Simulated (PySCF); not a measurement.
# Electron correlation in Am(78+) (americium, charge +78)

[Ne] 3s2 3p5, 2P determinant. Computed with PySCF 2.14 in an uncontracted even-tempered set (16 s from 27 bohr⁻², ratio 2.5; 13 p from 36 bohr⁻², ratio 2.5; 4 d from 140 bohr⁻², ratio 2.7; 4 f from 210 bohr⁻², ratio 2.7), with the spin-free X2C one-electron Hamiltonian (Gaussian nucleus). Frozen: 1s2; 15 electrons correlated; the 18 highest virtual orbitals of each spin left out.

```
  level  correlation energy (mhartree)
   CCSD                        -715.88
    (T)                          -0.38
CCSD(T)                        -716.26
```

Diagnostics: T1 = 0.00013, D1 = 0.0006, largest double amplitude 0.010.

Is a single reference adequate?

Yes, within this model without spin-orbit coupling: T1 lies below 0.03 and no double amplitude reaches 0.07.

At this charge the one-electron X2C treatment keeps the bare 1/r₁₂, with no two-electron picture change or Breit term. The effect here is smaller than on the frozen 1s shell; and a scalar Hamiltonian misses the large spin-orbit splitting of the p shells.
